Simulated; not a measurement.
Gas-phase electronic energies from the program, PBE0-D4/def2-TZVP geometries. CCSD(T)/CBS is the MP2 limit (def2-TZVPP, def2-QZVPP) plus CCSD(T) − MP2 in def2-TZVPP, frozen cores. DFT in def2-TZVPP. B3LYP here is the variant with VWN-RPA as its local correlation; programs differ in this. For Ti outer-core shells are correlated without core-valence functions, which leaves a few kJ/mol of doubt a bond. Scalar relativity is left out up to krypton. Each species was taken in one conformer, which may not be the lowest.

Consider the substitution at a C–O bond: `COC(C)=O` + `[OH][Ti]([OH])([F])[F]` → `C[O][Ti]([OH])([F])[F]` + acetic acid.

(1) Is it downhill or uphill in electronic energy at CCSD(T)/CBS, and by how much? (An estimate is asked.)

(2) What do these levels give: PBE-D4, B3LYP-D4, ωB97M-V, PBE, CCSD(T)/def2-TZVPP, MP2/def2-QZVPP? (Best estimate.)

Largest T1 diagnostic among the species: 0.023, so the coupled-cluster value is less sure than usual.

Answers

(1) The program gave: Downhill: ΔE = -5.0 kJ/mol.

(2) The program gave: PBE-D4 -8.0, B3LYP-D4 -7.6, ωB97M-V -2.7, PBE -8.7, CCSD(T)/def2-TZVPP -6.3, MP2/def2-QZVPP -5.7 kJ/mol.

Wall times of runs on species here: PBE0-D4/def2-TZVP vibrational analysis (3 runs), 31 s to 2.2 min each. They ran on 2 to 4 threads of AMD EPYC 7R13 or Arm Neoverse V1 (where recorded), plus one NVIDIA H100 GPU for one of the runs. Some shared hosts and GPUs; development build.
